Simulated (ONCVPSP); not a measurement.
Cutoff test, Br, ONCV

Br (Z = 35), optimised norm-conserving Vanderbilt (ONCV), made with ONCVPSP 4.0.1 (PBE, scalar-relativistic). Core [Ne], reference 3s2 3p6 3d10 4s2 4p5. Waves: 3s+4s: rc 0.85 bohr, ncon 5, nbas 9, qcut 15.6 1/bohr, 2 projectors; 3p+4p: rc 1.15 bohr, ncon 4, nbas 7, qcut 13.6 1/bohr, 2 projectors; 3d: rc 0.60 bohr, ncon 3, nbas 8, qcut 23.2 1/bohr, 2 projectors, debl 0.7 Ha. Local part: polynomial inside 0.40 bohr (lpopt 3, dvloc0 4 Ha). Core correction: none.

In the d channel the program set the typed energies aside and used -2.452, 0.250 Ha.

For each optimised wave give the share of its norm inside rc, the residual kinetic energy above qcut (Ha) and the cutoffs (Ha) for errors of 10, 1, 0.1 and 0.01 mHa per electron.

```
         wave  norm inside rc  residual KE  10 mHa  1 mHa  0.1 mHa  0.01 mHa
           3s           0.918      2.1e-05    79.9   98.4    111.4     195.4
           4s           0.057      9.8e-06    67.0   89.8    106.8     122.1
           3p           0.983      1.7e-07    53.2   64.7     74.0      81.2
           4p           0.092      1.4e-07    43.8   57.9     69.6      78.8
           3d           0.596      2.9e-05   195.3  227.5    252.8     559.5
d projector 2           0.012      1.1e-06   127.7  177.5    216.2     244.4
```

The occupied waves need 227 Ha and 253 Ha for 1 and 0.1 mHa.

Run time: the ONCVPSP run behind this needed 3.3 s (wall time) on one thread (processor not recorded).
